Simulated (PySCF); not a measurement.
Metal series MCl3, each in one or more spin states. Gas-phase values, no solvent. Multiplicities are imposed; where one is given, others were not computed. In the def2 sets, heavy atoms carry core potentials. All members: neutral, multiplicity 2. Level: BP86-D3(BJ)/def2-TZVP // BP86-D3(BJ)/def2-SVP (PySCF), beside PBE-D3(BJ)/def2-TZVP // BP86-D3(BJ)/def2-SVP (PySCF) at the same geometries.  Orbital energies are measured against the vacuum level.

```tsv
species	highest occupied spin orbital, PBE (eV)	highest occupied spin orbital, BP86-D3(BJ) (eV)
[Pd(Cl)3]	-7.17	-7.30
[Pt(Cl)3]	-6.85	-6.98
[Ti(Cl)3]	-5.51	-5.64
[Hf(Cl)3]	-5.07	withheld
[Zr(Cl)3]	-5.04	-5.16
```

Task: Fit y = a + b·x, y being the highest occupied spin orbital at the first level, to the 4 complete rows by least squares, with x = the PBE value in eV. Give a, b and the rms residual, and predict the withheld value.

Result: Means of the 4 rows: x̄ = -6.1425, ȳ = -6.27 eV. Σ(x − x̄)² = 3.1719 and Σ(x − x̄)(y − ȳ) = 3.1829, so b = 1.003 and a = ȳ − b·x̄ = -0.109 eV. The rms residual is 0.003 eV. At x = -5.07 the line gives -5.19 eV. The run for [Hf(Cl)3] gave -5.19 eV, so the line is off by 0.00 eV, within twice the rms residual.

Codes: PySCF.
